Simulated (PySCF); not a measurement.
Ga(H)2(F)(MeCN) (C₂H₅FGaN), SMILES C(C)#N.[F][GaH2] (of its parts, which are bonded in the computed structure), neutral, multiplicity 1. Atoms are numbered in the order given.

```xyz
10

Ga    -0.8824     0.0317    -0.8742
H     -0.8540    -1.3910    -1.5329
H     -2.1118     0.7282    -0.1944
F      0.2812     1.1749    -1.5907
C      2.0206    -0.6172     2.8557
C      1.0805    -0.4677     1.7489
N      0.3443    -0.3460     0.8738
H      2.0021     0.2892     3.4773
H      3.0338    -0.7653     2.4558
H      1.7370    -1.4863     3.4661
```

The structure is a stationary point at ωB97X-D3(BJ)/def2-SVP. The structure was generated by enumeration; whether it is a known compound was not checked.

Calculation: PBE/pcSseg-1 (PySCF).

GIAO shieldings, no solvent; atoms alike by connectivity are averaged. δ = σ(ref) − σ: ¹H against TMS (σ = 31.49 ppm); ¹⁹F against CFCl3 (σ = 133.6 ppm); ¹³C against TMS (σ = 182.0 ppm); ¹⁵N against NH3 (σ = 267.0 ppm), references at their B3LYP-D3(BJ)/def2-TZVP geometries, non-relativistic.

```
atoms        nucleus  count  δ (ppm)
-----------  -------  -----  -------
H2, H3            ¹H      2      [?]
H8, H9, H10       ¹H      3     2.46
F4               ¹⁹F      1   -220.5
C6               ¹³C      1    121.1
C5               ¹³C      1      [?]
N7               ¹⁵N      1      [?]
```

Problem. Some entries are withheld; supply them. (The exact figures need the calculation; the answer reports its results.)

Solution. 
- N7, δ (ppm): 254.4
- C5, δ (ppm): 4.0
- H2, H3, δ (ppm): 5.07
